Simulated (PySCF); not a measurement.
Family: germanium hydride cages (EH)n. All species are isolated molecules in the gas phase. Each species was relaxed from one start; no search for lower structures was made at this level. Strings in code marks are SMILES.

Level of theory: PBE-D3(BJ)/def2-SVP (PySCF). 

```csv
species,HOMO (eV),HOMO–LUMO gap (eV),dipole moment (D)
[3]prismane cage Ge6H6 `[GeH]12[GeH]3[GeH]1[GeH]1[GeH]2[GeH]31`,-5.22,3.26,0.00
[4]prismane cage Ge8H8 `[GeH]12[GeH]3[GeH]4[GeH]1[GeH]1[GeH]2[GeH]3[GeH]41`,-5.28,3.14,[?]
[5]prismane cage Ge10H10 `[GeH]12[GeH]3[GeH]4[GeH]1[GeH]1[GeH]2[GeH]2[GeH]3[GeH]4[GeH]12`,-5.70,3.44,[?]
```

Q: Some entries are withheld; supply them.

A: 
- [4]prismane cage Ge8H8 `[GeH]12[GeH]3[GeH]4[GeH]1[GeH]1[GeH]2[GeH]3[GeH]41`, dipole moment (D): 0.00
- [5]prismane cage Ge10H10 `[GeH]12[GeH]3[GeH]4[GeH]1[GeH]1[GeH]2[GeH]2[GeH]3[GeH]4[GeH]12`, dipole moment (D): 0.01 (zero by symmetry for the ideal prism; the remainder comes from small distortions left in the relaxed geometry)
